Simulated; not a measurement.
Lu4+, 67 electrons, occupied as [Xe] 4f13. All-electron calculation, scalar-relativistic Kohn-Sham, PBEsol, spin-unpolarised, spherical densities, finite nucleus; Fermi nuclear charge, rms radius 5.37 fm. Program: a radial shooting solver on a logarithmic mesh with Libxc functionals.

Local quantities along the radius. ELF = 1/(1 + alpha^2) is the electron localisation function; alpha = (tau - tau_W)/tau_unif compares the Pauli kinetic energy density with that of the uniform gas; 4 pi r^2 rho is in e/bohr; s = |grad rho|/(2 (3 pi^2)^(1/3) rho^(4/3)) is the reduced gradient; -r V(r) is the screened charge that the Kohn-Sham potential presents (atomic units). tau is taken from the large components.

| r (bohr) | ELF | alpha | 4 pi r^2 rho | s | -r V(r) |
|---|---|---|---|---|---|
| 0.0008246 | 0.999 | 0.02309 | 4.717 | 0.9648 | 70.69 |
| 0.0009523 | 0.999 | 0.02342 | 5.927 | 0.8925 | 70.63 |
| 0.001109 | 0.999 | 0.02394 | 7.520 | 0.8265 | 70.56 |
| 0.00128 | 0.999 | 0.02461 | 9.390 | 0.7727 | 70.48 |
| 0.001491 | 0.999 | 0.02556 | 11.82 | 0.7245 | 70.39 |
| 0.001721 | 0.999 | 0.02672 | 14.63 | 0.6859 | 70.29 |
| 0.002004 | 0.999 | 0.02831 | 18.22 | 0.6522 | 70.16 |
| 0.002314 | 0.999 | 0.03025 | 22.30 | 0.6262 | 70.03 |
| 0.002694 | 0.999 | 0.03287 | 27.39 | 0.6047 | 69.86 |
| 0.003137 | 0.999 | 0.03627 | 33.35 | 0.5887 | 69.67 |
| 0.003622 | 0.998 | 0.04047 | 39.80 | 0.5786 | 69.46 |
| 0.004217 | 0.998 | 0.04630 | 47.41 | 0.5731 | 69.21 |
| 0.00487 | 0.997 | 0.05368 | 55.26 | 0.5726 | 68.93 |
| 0.00567 | 0.996 | 0.06429 | 63.96 | 0.5772 | 68.59 |
| 0.006548 | 0.994 | 0.07825 | 72.24 | 0.5865 | 68.23 |
| 0.007623 | 0.990 | 0.09923 | 80.51 | 0.6016 | 67.79 |
| 0.008803 | 0.984 | 0.1282 | 87.32 | 0.6210 | 67.31 |
| 0.01025 | 0.971 | 0.1742 | 92.77 | 0.6464 | 66.75 |
| 0.01193 | 0.943 | 0.2454 | 95.85 | 0.6753 | 66.10 |
| 0.01378 | 0.891 | 0.3500 | 96.30 | 0.7023 | 65.42 |
| 0.01604 | 0.787 | 0.5199 | 94.34 | 0.7228 | 64.60 |
| 0.01853 | 0.638 | 0.7540 | 90.94 | 0.7219 | 63.73 |
| 0.02157 | 0.469 | 1.065 | 87.21 | 0.6809 | 62.70 |
| 0.02491 | 0.361 | 1.331 | 85.40 | 0.5928 | 61.62 |
| 0.029 | 0.331 | 1.422 | 87.23 | 0.4636 | 60.35 |
| 0.03349 | 0.383 | 1.270 | 93.52 | 0.3515 | 59.04 |
| 0.03898 | 0.506 | 0.9888 | 104.4 | 0.2876 | 57.52 |
| 0.04538 | 0.641 | 0.7483 | 116.9 | 0.2866 | 55.84 |
| 0.05241 | 0.723 | 0.6187 | 126.2 | 0.3268 | 54.10 |
| 0.06102 | 0.740 | 0.5923 | 129.2 | 0.3915 | 52.11 |
| 0.07047 | 0.682 | 0.6834 | 124.0 | 0.4541 | 50.07 |
| 0.08203 | 0.536 | 0.9301 | 112.5 | 0.4881 | 47.76 |
| 0.09474 | 0.390 | 1.252 | 102.2 | 0.4459 | 45.43 |
| 0.1103 | 0.345 | 1.377 | 98.68 | 0.3217 | 42.84 |
| 0.1274 | 0.439 | 1.131 | 104.2 | 0.2254 | 40.30 |
| 0.1483 | 0.609 | 0.8005 | 113.8 | 0.2253 | 37.52 |
| 0.1726 | 0.718 | 0.6269 | 116.5 | 0.3072 | 34.66 |
| 0.1994 | 0.713 | 0.6342 | 106.0 | 0.4215 | 31.90 |
| 0.2321 | 0.557 | 0.8919 | 84.29 | 0.5326 | 28.96 |
| 0.268 | 0.324 | 1.444 | 64.96 | 0.5192 | 26.16 |
| 0.312 | 0.261 | 1.683 | 56.67 | 0.3038 | 23.25 |
| 0.3604 | 0.425 | 1.162 | 60.54 | 0.1616 | 20.60 |
| 0.4195 | 0.642 | 0.7465 | 67.13 | 0.2000 | 17.85 |
| 0.4845 | 0.713 | 0.6347 | 66.24 | 0.3079 | 15.41 |
| 0.564 | 0.671 | 0.7008 | 55.65 | 0.4354 | 13.08 |
| 0.6566 | 0.537 | 0.9290 | 40.80 | 0.5452 | 11.09 |
| 0.7583 | 0.395 | 1.237 | 28.81 | 0.5885 | 9.509 |
| 0.8828 | 0.345 | 1.377 | 20.78 | 0.5528 | 8.159 |
| 1.02 | 0.417 | 1.182 | 16.31 | 0.5250 | 7.159 |
| 1.187 | 0.544 | 0.9150 | 12.66 | 0.5898 | 6.342 |
| 1.371 | 0.613 | 0.7947 | 9.177 | 0.7528 | 5.755 |
| 1.596 | 0.590 | 0.8344 | 5.638 | 1.046 | 5.290 |
| 1.843 | 0.470 | 1.062 | 2.988 | 1.500 | 4.946 |
| 2.146 | 0.265 | 1.666 | 1.241 | 2.313 | 4.659 |
| 2.498 | 0.090 | 3.176 | 0.4072 | 3.798 | 4.499 |
| 2.885 | 0.020 | 7.070 | 0.1109 | 6.564 | 4.417 |
| 3.358 | 0.002 | 20.66 | 0.02078 | 12.91 | 4.293 |
| 3.878 | 0.000 | 73.17 | 0.003059 | 27.21 | 4.171 |
| 4.515 | 0.000 | 375.4 | 0.0002729 | 67.77 | 4.082 |

On this mesh the ELF has minima near r = 0.029, 0.11, 0.31, 0.88 bohr, which separate the shells, and maxima near 0.061 (0.74), 0.17 (0.72), 0.48 (0.71), 1.4 (0.61).

Time and hardware: the run behind this took 0.18 s (wall time) on one thread (processor not recorded).
